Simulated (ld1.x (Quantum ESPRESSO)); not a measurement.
Scattering properties, PAW potential for I

iodine, PAW, made with ld1.x (Quantum ESPRESSO) 7.5 (PBEsol, scalar-relativistic). Core [Kr], reference 4d10 5s2 5p5. Waves: 5s (bound): rcut 1.40, rcutus 1.85 bohr; 5s channel at 2.55 Ry: rcut 1.40, rcutus 1.85 bohr; 5p (bound): rcut 1.65, rcutus 1.90 bohr; 5p channel at 0.05 Ry: rcut 1.65, rcutus 1.90 bohr; 4d (bound): rcut 1.05, rcutus 1.15 bohr; 4d channel at -3.25 Ry: rcut 1.05, rcutus 1.15 bohr. Local part: all-electron potential smoothed inside 1.60 bohr (lloc = -1). Core correction: a·sin(br)/r model core, default radius (ld1.x builds one for every PAW set, though the input has nlcc=.false.). Augmentation charge: BESSEL, radius 1.05 bohr.

The phase is arctan(r·u′/u) with u = r·R(r), unwrapped; energies in Ry, scanned from -6 to 5 Ry. A pole is an energy at which the radial function vanishes at the test radius. The pseudo phase is shifted by a multiple of π to meet the all-electron one at the reference energy, and phase errors are pseudo minus all-electron; the curves can meet again beyond the range given. Levels narrower than the energy grid can be missing from the lists of poles.

Task: For each channel, where are the poles, and over which energies does the pseudopotential scatter like the atom?

Result:

| channel | radius (bohr) | reference energy (Ry) | poles, all-electron | poles, pseudo | unbroken range about the reference energy with phases within 0.05 rad | phase error 1 Ry above the reference energy (rad) |
| --- | --- | --- | --- | --- | --- | --- |
| s | 2.06 | -1.28 | 1.51 | 1.33, 1.52 | below 1.3 | -0.000 |
| p | 2.06 | -0.52 | 3.39 | 3.15, 4.69 | below 3.7 | -0.000 |
| d | 2.06 | -3.69 | -3.55 | -3.55 | the whole range | -0.000 |

Phases in the s channel:

| E (Ry) | all-electron | pseudo |
| --- | --- | --- |
| -6.00 | 1.317 | 1.316 |
| -5.48 | 1.296 | 1.295 |
| -4.96 | 1.269 | 1.268 |
| -4.44 | 1.233 | 1.232 |
| -3.92 | 1.183 | 1.182 |
| -3.40 | 1.106 | 1.105 |
| -2.88 | 0.975 | 0.974 |
| -2.36 | 0.711 | 0.711 |
| -1.84 | 0.116 | 0.116 |
| -1.32 | -0.694 | -0.694 |
| -0.80 | -1.130 | -1.130 |
| -0.28 | -1.328 | -1.328 |
| 0.24 | -1.435 | -1.435 |
| 0.76 | -1.504 | -1.504 |
| 1.28 | -1.553 | -1.554 |
| 1.80 | -1.591 | -4.732 |
| 2.32 | -1.624 | -4.765 |
| 2.84 | -1.653 | -4.795 |
| 3.36 | -1.682 | -4.824 |
| 3.88 | -1.712 | -4.854 |
| 4.40 | -1.746 | -4.887 |
| 4.92 | -1.785 | -4.927 |

Time and hardware: the calculation behind this took 3.9 s on one thread (processor not recorded).
